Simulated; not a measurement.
Results of a calculation; reference values are marked as such.
The barium ion Ba+, 55 electrons, occupied as [Kr] 4d10 5s2 5p5 6s2 (not the ground configuration).

Level of theory: scalar-relativistic Kohn-Sham, r2SCAN, spin-polarised, spherical densities, finite nucleus; open shells are filled with parallel spins first (spin-orbit coupling, left out, can overturn this in heavy ions); meta-GGA in the generalised Kohn-Sham scheme; Fermi nuclear charge, rms radius 4.8378 fm (a radial shooting solver on a logarithmic mesh with Libxc functionals).

Energy parts (hartree):
part                       energy
total                  -8135.3887
kinetic                 8588.1446
electron-nucleus      -19661.8815
Hartree                 3135.9839
exchange-correlation    -197.6358

Orbitals (lengths in bohr, moments of r in powers of bohr; r(90%) holds 90 % of the orbital's charge):
1s up: occ. 1; eigenvalue (hartree) -1371.922; r(90%) 0.0461; <r^2> 0.0008888
1s down: occ. 1; eigenvalue (hartree) -1371.919; r(90%) 0.0461; <r^2> 0.0008888
2s up: occ. 1; eigenvalue (hartree) -217.8778; r(90%) 0.170; <r^2> 0.01420
2s down: occ. 1; eigenvalue (hartree) -217.8773; r(90%) 0.170; <r^2> 0.01420
2p up: occ. 3; eigenvalue (hartree) -195.3021; r(90%) 0.157; <r^2> 0.01130
2p down: occ. 3; eigenvalue (hartree) -195.2999; r(90%) 0.157; <r^2> 0.01130
3s up: occ. 1; eigenvalue (hartree) -46.58170; r(90%) 0.428; <r^2> 0.09703
3s down: occ. 1; eigenvalue (hartree) -46.58008; r(90%) 0.428; <r^2> 0.09703
3p up: occ. 3; eigenvalue (hartree) -39.30031; r(90%) 0.434; <r^2> 0.09721
3p down: occ. 3; eigenvalue (hartree) -39.29806; r(90%) 0.434; <r^2> 0.09720
3d up: occ. 5; eigenvalue (hartree) -28.73686; r(90%) 0.417; <r^2> 0.08387
3d down: occ. 5; eigenvalue (hartree) -28.73443; r(90%) 0.417; <r^2> 0.08386
4s up: occ. 1; eigenvalue (hartree) -9.57257; r(90%) 0.968; <r^2> 0.5126
4s down: occ. 1; eigenvalue (hartree) -9.56752; r(90%) 0.968; <r^2> 0.5127
4p up: occ. 3; eigenvalue (hartree) -7.20954; r(90%) 1.04; <r^2> 0.5819
4p down: occ. 3; eigenvalue (hartree) -7.20494; r(90%) 1.04; <r^2> 0.5817
4d up: occ. 5; eigenvalue (hartree) -3.76710; r(90%) 1.21; <r^2> 0.7438
4d down: occ. 5; eigenvalue (hartree) -3.76097; r(90%) 1.20; <r^2> 0.7413
5s up: occ. 1; eigenvalue (hartree) -1.65818; r(90%) 2.32; <r^2> 2.944
5s down: occ. 1; eigenvalue (hartree) -1.61577; r(90%) 2.32; <r^2> 2.942
5p up: occ. 3; eigenvalue (hartree) -1.07376; r(90%) 2.70; <r^2> 3.904
5p down: occ. 2; eigenvalue (hartree) -1.03249; r(90%) 2.71; <r^2> 3.946
6s up: occ. 1; eigenvalue (hartree) -0.33120; r(90%) 5.82; <r^2> 18.64
6s down: occ. 1; eigenvalue (hartree) -0.32976; r(90%) 5.85; <r^2> 18.88

The highest occupied level is 6s down at -8.973 eV. The electron density at the nucleus is 3.342e+05 e/bohr^3 (large components only). The spin density at the nucleus is 0.347 e/bohr^3 (1s -0.436, 2s 0.174, 3s 0.276, 4s 0.857, 5s -1.266, 6s 0.742). Spin moment in Bohr magnetons: 1. Summed over all electrons, <r^2> = 76.67 bohr^2, which gives a Langevin (diamagnetic) susceptibility term of -60.7 x 10^-6 cm^3/mol. The density falls to 0.001 e/bohr^3 at r = 5.26 bohr.

The calculation behind this took 0.2 s (wall time) on one thread (processor not recorded).
